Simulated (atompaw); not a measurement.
**Scattering properties, PAW (atompaw) potential for tin (Sn)**

```
Element                 : tin
Generator               : atompaw 4.2.0.5
Type                    : PAW
Functional              : LDA (PW92)
Relativity              : scalar-relativistic
Frozen core             : [Kr]
Valence charge          : 14
Reference configuration : 4d10 5s2 5p2
Partial waves           : 5s (bound): rc 2.80 bohr; 5s channel at -0.2 Ry: rc 2.80 bohr; 5p (bound): rc 2.80 bohr; 5p channel at 1.2 Ry: rc 2.80 bohr; 4d (bound): rc 2.80 bohr; 4d channel at 2 Ry: rc 2.80 bohr
Local potential         : troulliermartins scheme with l = 3 at 0 Ry, radius 1.85 bohr
Core correction         : smooth core density matched at 2.65 bohr
Augmentation charge     : besselshape compensation charge, radius 2.35 bohr; PAW radius 2.80 bohr; waves and projectors: custom polynom2 7 10 vanderbiltortho
```

The phase is arctan(r·u′/u) with u = r·R(r), unwrapped; energies in Ry, scanned from -4 to 5 Ry. A pole is an energy at which the radial function vanishes at the test radius. The pseudo phase is shifted by a multiple of π to meet the all-electron one at the reference energy, and phase errors are pseudo minus all-electron; the curves can meet again beyond the range given. Levels narrower than the energy grid can be missing from the lists of poles. Where the grid stepped over a known ghost or core level, its pole and its step of π were put in at the level’s energy.

```
channel  radius (bohr)  reference energy (Ry)  poles, all-electron  poles, pseudo  unbroken range about the reference energy with phases within 0.05 rad  phase error 1 Ry above the reference energy (rad)
      s           2.81                  -0.79                 0.15     0.14, 4.11                                                              below 2.1                                             -0.000
      p           2.81                  -0.28                 1.26    -0.55, 1.26                                                            -0.5 to 3.9                                             +0.000
      d           2.81                  -1.90          -1.86, 3.29    -1.86, 3.40                                                           -1.9 to -0.3                                             +0.033
```

Note: ghost states, extra bound levels that the all-electron valence spectrum of the same l lacks: s at -83.6 eV, p at -7.5 eV. A true bound ghost makes a file unfit for plane-wave use.

Phases in the s channel:

```json
{"E (Ry)": "-4.00", "all-electron": "1.362", "pseudo": "1.363"}
{"E (Ry)": "-3.52", "all-electron": "1.341", "pseudo": "1.342"}
{"E (Ry)": "-3.04", "all-electron": "1.312", "pseudo": "1.312"}
{"E (Ry)": "-2.56", "all-electron": "1.268", "pseudo": "1.268"}
{"E (Ry)": "-2.08", "all-electron": "1.188", "pseudo": "1.188"}
{"E (Ry)": "-1.60", "all-electron": "0.999", "pseudo": "0.998"}
{"E (Ry)": "-1.12", "all-electron": "0.162", "pseudo": "0.162"}
{"E (Ry)": "-0.64", "all-electron": "-1.188", "pseudo": "-1.188"}
{"E (Ry)": "-0.16", "all-electron": "-1.489", "pseudo": "-1.489"}
{"E (Ry)": "0.32", "all-electron": "-1.605", "pseudo": "-1.605"}
{"E (Ry)": "0.80", "all-electron": "-1.680", "pseudo": "-1.681"}
{"E (Ry)": "1.28", "all-electron": "-1.748", "pseudo": "-1.752"}
{"E (Ry)": "1.76", "all-electron": "-1.832", "pseudo": "-1.849"}
{"E (Ry)": "2.24", "all-electron": "-1.966", "pseudo": "-2.048"}
{"E (Ry)": "2.72", "all-electron": "-2.266", "pseudo": "-2.914"}
{"E (Ry)": "3.20", "all-electron": "-3.143", "pseudo": "-4.296"}
{"E (Ry)": "3.68", "all-electron": "-4.060", "pseudo": "-4.596"}
{"E (Ry)": "4.16", "all-electron": "-4.373", "pseudo": "-4.722"}
{"E (Ry)": "4.64", "all-electron": "-4.505", "pseudo": "-4.817"}
```

Cost: the atompaw run behind this needed 2.5 s of wall time on one thread (processor not recorded).
